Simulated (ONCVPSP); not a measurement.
# Cutoff test, gallium, ONCV

ONCVPSP 4.0.1 input, shortened (lines: element, Z, core and valence counts, functional; n l f; lmax; l rc ep ncon nbas qcut; lloc lpopt rc5 dvloc0; l nproj debl; icmod fcfact rcfact), PBEsol, non-relativistic:

```
  Ga 31.00    3    5  -116133      upf
    1    0    2.00
    2    0    2.00
    2    1    6.00
    3    0    2.00
    3    1    6.00
    3    2   10.00
    4    0    2.00
    4    1    1.00
    2
    0    1.25    0.00    4    8    8.10
    1    0.95    0.00    3    6   13.60
    2    1.15    0.00    4    9   15.50
    4    5    0.85    6.00
    0    2    2.10
    1    2    1.80
    2    2    1.10
    0    0.00    0.00
```

For each optimised wave give the share of its norm inside rc, the residual kinetic energy above qcut (Ha) and the cutoffs (Ha) for errors of 10, 1, 0.1 and 0.01 mHa per electron.

```json
{"wave": "3s", "norm inside rc": "0.975", "residual KE": "1.4e-05", "10 mHa": "15.2", "1 mHa": "19.1", "0.1 mHa": "22.6", "0.01 mHa": "48.3"}
{"wave": "4s", "norm inside rc": "0.069", "residual KE": "6.3e-05", "10 mHa": "11.2", "1 mHa": "15.4", "0.1 mHa": "30.2", "0.01 mHa": "99.8"}
{"wave": "3p", "norm inside rc": "0.845", "residual KE": "3.5e-07", "10 mHa": "43.7", "1 mHa": "55.5", "0.1 mHa": "65.2", "0.01 mHa": "73.5"}
{"wave": "4p", "norm inside rc": "0.016", "residual KE": "2.7e-08", "10 mHa": "26.5", "1 mHa": "39.9", "0.1 mHa": "51.4", "0.01 mHa": "61.2"}
{"wave": "3d", "norm inside rc": "0.824", "residual KE": "1.2e-07", "10 mHa": "73.9", "1 mHa": "87.2", "0.1 mHa": "98.1", "0.01 mHa": "106.5"}
{"wave": "d projector 2", "norm inside rc": "0.034", "residual KE": "2.1e-08", "10 mHa": "56.3", "1 mHa": "73.9", "0.1 mHa": "88.1", "0.01 mHa": "99.2"}
```

The occupied waves need 87 Ha and 98 Ha for 1 and 0.1 mHa. 1 of 4 tests not solved or not reliable.

The ONCVPSP run behind this took 3.3 s of wall time on one thread (processor not recorded).
